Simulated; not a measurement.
Reactions of C$_{4}$H$_{5}$NO (`C#CNC(C)=O`).

Calculated with an electronic-structure code (gas phase, PBE0-D4/def2-TZVP geometries, no zero-point term in ΔE). CBS: MP2 limit from def2 TZ/QZ plus the TZ coupled-cluster correction, frozen cores. This one scheme is used for every species, atoms too. Functionals use def2-TZVPP. Open shells (•) are unrestricted, without spin–orbit coupling. Spin–orbit coupling would lower the free atoms: a little for C, O. Each species was taken in one conformer, which may not be the lowest.

| reaction | PBE0-D4 (kJ/mol) | HF/CBS(def2) (kJ/mol) | CCSD(T)/CBS(def2) (kJ/mol) |
| --- | --- | --- | --- |
| `C#CNC(C)=O` → `N#CCC1CO1` | -5 | -5 | -12 |
| `C#CNC(C)=O` + `CNCN` → `C#CN(C)CN` + `CC(N)=O` | -35 | -32 | -32 |
| `C#CNC(C)=O` → 4 C• + 5 H• + N• + O• | 4839 | 3319 | 4768 |
| `C#CNC(C)=O` + `C[SiH2]BS` → `C#CSB[SiH2]C` + `CC(N)=O` | -2 | 80 | 7 |
| `C#CNC(C)=O` + `C[SiH2]O` → `C[SiH2]OC(C)=O` + `C#CN` | -7 | -15 | -6 |
| `C#CNC(C)=O` + `CCC(C)(C)O` → `CCC(C)(C)OC(C)=O` + `C#CN` | -12 | -14 | -13 |

Largest T1 diagnostic: 0.015, for `C#CNC(C)=O`.

Wall-clock times of runs on species here: PBE0-D4/def2-TZVP vibrational analysis (7 runs), 15 s to 4.9 min each. They ran on 2 to 4 threads of AMD EPYC 9B14 or Arm Neoverse V1 (where recorded). Some shared hosts; development build.
